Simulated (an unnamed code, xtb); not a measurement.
One start relaxed at several levels (xtb for GFN2-xTB, else the unnamed code in def2-TZVP; the unnamed code runs unrestricted): [disiloxane]+ (intended: bonds 6 H–Si, 2 O–Si), reference geometry (rough parent molecule geometry).

```xyz
9

Si     0.2409     1.1470    -1.0899
O      0.0234    -0.1819    -0.1885
Si    -0.2391    -1.1603     1.0762
H      0.4475     0.6451    -2.4458
H     -0.9658     1.9627    -0.9748
H      1.4123     1.8482    -0.5700
H      0.8337    -0.9337     2.0417
H     -0.2085    -2.5080     0.5145
H     -1.5445    -0.8191     1.6368
```
Charge +1, spin multiplicity 2.

The start has about Cs symmetry, which a relaxation tends to keep; saddle points are then followed down their imaginary modes, and whether a run stops on one can hang on numerical noise. Bonds are judged by distance (1.2 times the sum of covalent radii, 1.32 for bridging hydrogen, 1.5 where pieces are held stiffly; atoms across a flat four-ring of two O, N, S or halogen bridges, and doubly bridged s-block atoms, are not joined).

The multiplicity alone is fixed; the levels may sit in different spatial states.

```tsv
level	first stationary point	lowering from it (kcal/mol)	final structure	point group	O–Si bonds (Å)	Si–H bonds (Å)	lowest mode (cm⁻¹)	rough cost (core-s, shared machine)
GFN2-xTB	saddle of order 2, 127i, 33i cm⁻¹	0.1	same bonds	C2v	1.628	1.455 to 1.481	55	-
PBE	minimum	0.0	same bonds	C2v	1.669	1.480 to 1.518	27	200
PBE0	first-order saddle, 67i cm⁻¹	0.5	same bonds	C2	1.663 to 1.664	1.475 to 1.525	52	600
```

GFN2-xTB: This xTB method has no spin polarisation; the multiplicity only sets the occupations.
PBE: At the end point <S²> = 0.75.
PBE0: Another start of this set ends 3.35 kcal/mol lower at this level (H4OSi2 + H2, closest contact Si···H 2.04 Å; Cs).
PBE0: At the end point <S²> = 0.76.
